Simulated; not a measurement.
Input file:

```yaml
crystal:
  periodic: [false, false, false]
  atoms:
    - { symbol: Si, position_ang: [-0.315293, -1.0e-06, -0.039237] }
    - { symbol: H, position_ang: [0.100307, 5.0e-06, 1.609708] }
    - { symbol: Cl, position_ang: [1.784644, -3.0e-06, -0.21007] }
    - { symbol: Cl, position_ang: [-0.785075, 1.773884, -0.970223] }
    - { symbol: Cl, position_ang: [-0.785076, -1.773884, -0.970228] }
    - { symbol: Cl, position_ang: [-2.410275, -4.0e-06, 1.16647] }
    - { symbol: H, position_ang: [-0.847133, 3.0e-06, 1.73348] }
basis:
  gaussian: { orbitals: def2-SVP }
hamiltonian:
  xc: pbe
  dispersion: d4
md:
  timestep: 0.5
  n_steps: 200
  ensemble: nve
  temperature: 300.0
  initial_velocities: maxwell_boltzmann
  seed: 3548
```

Run as:

```bash
$ dft run input.yaml --threads 2 --pin off --max-ram 3072MiB --backend cpu --events-out ev --progress --plain --runs-dir out
```

Hardware: 2 threads of Intel(R) Xeon(R) Platinum 8488C (Sapphire Rapids) (shared host).

Roughly how long does this run take, and how much memory?

4.3 min, with a peak of 0.17 GiB, for 201 ionic steps.
